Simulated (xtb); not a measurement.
F3Sc (SMILES [F][Sc]([F])[F]), singlet, from a rough starting geometry (GFN-xTB shapes and energies of metal compounds can be far from the true ones).

xtb was given this input:
```
$ xtb mol.xyz --gfn 2 --opt vtight --json

# file mol.xyz
4

Sc    -0.01373304     0.03031687    -0.07318878
F     -1.51324110    -0.95167411     0.07054303
F     -0.01363646     1.61663626    -0.66968062
F      1.49362939    -0.72750905     0.61883663
```

Q: Give the total energy at the end of the optimisation at the level GFN2-xTB (xtb 6.7.1).

A: -15.4628 Eh

Q: Predict the HOMO-LUMO gap from GFN2-xTB.

A: 4.22 eV
